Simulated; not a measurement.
`[SiH3]BCS[SiH3]` + `[SiH3]S` → `[SiH3]BS[SiH3]` + `CS[SiH3]`  (ligand exchange at a B–C bond)

Calculated with an electronic-structure code (gas phase, PBE0-D4/def2-TZVP geometries, no zero-point term in ΔE). CBS: MP2 limit from def2 TZ/QZ plus the TZ coupled-cluster correction, frozen cores. Functionals use def2-TZVPP. B3LYP here is the variant with VWN-RPA as its local correlation; programs differ in this. Each species was taken in one conformer, which may not be the lowest.

```
             level  ΔE (kcal/mol)  difference from CCSD(T)/CBS
            PBE-D4          -23.9                         -0.8
          B3LYP-D4          -22.9                          0.2
           ωB97X-V          -22.1                          1.0
           ωB97M-V          -22.2                          0.9
            B2PLYP          -23.7                         -0.6
               PBE          -24.2                         -1.1
            r2SCAN          -23.9                         -0.8
              PBE0          -23.6                         -0.5
             B3LYP          -23.4                         -0.3
     HF/def2-TZVPP          -21.7                          1.4
    MP2/def2-TZVPP          -24.1                         -1.0
SCS-MP2/def2-TZVPP          -23.5                         -0.4
   CCSD/def2-TZVPP          -22.5                          0.6
SCS-MP2/def2-QZVPP          -23.3                         -0.2
     MP2/CBS(def2)          -23.9                         -0.8
    CCSD/CBS(def2)          -22.3                          0.8
       CCSD(T)/CBS          -23.1                            0
```

Largest T1 diagnostic among the species: 0.015.

In def2-TZVPP, CCSD(T) changes the Hartree–Fock value by −1.6 kcal/mol (the triples alone add −0.8 kcal/mol) and MP2 changes it by −2.4 kcal/mol.

CCSD(T)/CBS has its own doubt, a few kJ/mol and more with outer-core shells, so smaller differences from it don't rank the levels.

Wall-clock times of runs on species here (6 to 14 atoms): PBE-D4/def2-TZVPP single point (4 runs), 1.1 to 4.1 s each; B3LYP-D4/def2-TZVPP single point (4 runs), 1.9 to 9 s each; wB97X-V/def2-TZVPP single point (4 runs), 3.5 to 14 s each; wB97M-V/def2-TZVPP single point (4 runs), 4.9 to 20 s each; PBE0-D4/def2-TZVP relaxation (4 runs), 6.5 s to 2.1 min each; PBE0-D4/def2-TZVP vibrational analysis (3 runs), 28 s to 2 min each. They ran on 2 to 4 threads of Arm Neoverse V1 or Arm Neoverse V2 (where recorded). Some hosts were shared with other jobs. The program was a development build.
